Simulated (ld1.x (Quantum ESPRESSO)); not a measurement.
## Before and after: TM potential for Fr

- Element: francium
- Generator: ld1.x (Quantum ESPRESSO) 7.5
- Type: norm-conserving Troullier–Martins (Kleinman–Bylander form)
- Functional: LDA (PZ)
- Relativity: scalar-relativistic
- Frozen core: [Rn]
- Valence charge: 1
- Reference configuration: 6d0 7s0.5 7p0 (charge +0.5)
- Partial waves: 7p (bound, empty): rc 3.60 bohr; 6d (bound, empty): rc 3.85 bohr; 7s (bound): rc 3.70 bohr
- Local potential: the s channel
- Core correction: a·sin(br)/r model core inside 2.50 bohr

All-electron outer shells of the reference configuration (LDA (PZ), scalar-relativistic, ld1.x):

```csv
shell,level (eV),outermost node (bohr),outermost maximum (bohr)
6p,-14.84,1.01,1.93
7s,-4.19,2.11,4.30
6d,-2.14,1.28,3.57
7p,-2.06,2.75,6.10
```

Change: wave 7p (bound): rc 3.60 bohr becomes 7p (bound): rc 4.96 bohr.

Cutoffs: the cutoffs (Ry, on a coarse ladder) from which the occupation-weighted sum of valence levels, in a spherical-Bessel basis at the reference potential, stays within 10 and 1 mRy of its value at 400 Ry; they do not see the model core or the augmentation charge, which bear on the density cutoff. Errors are all-electron minus pseudo energies relative to the spin-unpolarised reference configuration.

Task: How do hardness, ghosts and transferability respond?

Result: Both files are so soft that the ladder of cutoffs tells neither apart; the bound ghost in p disappears; of the 6 tests that both files solve, the error grows in 1 and shrinks in 0 by more than 15 % and 0.3 meV (median size 4.8 → 4.8 meV).

```csv
quantity,base,changed
"cutoff, loose",6 Ry,6 Ry
"cutoff, tight",6 Ry,6 Ry
bound ghosts,p,none
"error for 6d0 7s1 7p0, meV [ΔE -1.63 eV]",-4.8,-4.8
"error for 6d0 7s0 7p1, meV [ΔE 0.10 eV]",-3.6,-4.8
"error for 6d1 7s0 7p0, meV [ΔE 0.36 eV]",-6.0,-5.9
"error for 6d0.5 7s0.5 7p0, meV [ΔE -0.63 eV]",-4.8,-4.8
"error for 6d0 7s0.5 7p0 (spin-polarised), meV [ΔE -0.03 eV]",-0.5,-0.5
"error for 6d0 7s1 7p0 (spin-polarised), meV [ΔE -1.73 eV]",-5.0,-5.0
```

Base: The cutoffs count occupied waves only; the empty 7p level needs 21 Ry at the loose tolerance. A true bound ghost makes a file unfit for plane-wave use even where its test errors are small: the radial tests pick states by their node count and pass the ghost by.

Timing: two timed runs behind this took 2.1 s of wall time each, on one thread (processor not recorded).
